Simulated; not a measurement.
One composition, many first guesses: [BH3]+. Multiplicity 2 throughout.

The numbers are results of frozen-core CCSD(T)/def2-TZVP, unrestricted as run, not measurements.

```json
[
 {"": "A", "start": "trigonal planar", "first stationary point": "first-order saddle (C2v; T-shaped; against the end: B–H 1.19/1.45 against 1.17/1.27 Å; sorted bond angles differing by up to 47°, perhaps another electronic state)", "final structure": "same bonds, planar with angles of 69°, 145° and 145°", "point group": "C2v", "ΔE (kcal/mol)": "0.0"},
 {"": "B", "start": "pyramidal, angles summing to 284°", "first stationary point": "minimum", "final structure": "same bonds, planar with angles of 69°, 145° and 145°", "point group": "C2v", "ΔE (kcal/mol)": "0.0"},
 {"": "C", "start": "T-shaped", "first stationary point": "first-order saddle (C2v; T-shaped; against the end: B–H 1.19/1.46 against 1.17/1.27 Å; sorted bond angles differing by up to 47°, perhaps another electronic state)", "final structure": "same bonds, planar with angles of 69°, 145° and 145°", "point group": "C2v", "ΔE (kcal/mol)": "0.0"}
]
```

A symmetric start tends to keep its symmetry and may stop on a saddle point; such points were followed down their imaginary modes. ΔE is the electronic energy of the final structure above the lowest one found. Bonds are judged by distance (1.2 times the sum of covalent radii, 1.32 for bridging hydrogen, 1.5 where pieces are held stiffly; atoms across a flat four-ring of two O, N, S or halogen bridges, and doubly bridged s-block atoms, are not joined). These are local relaxations, not a global search.
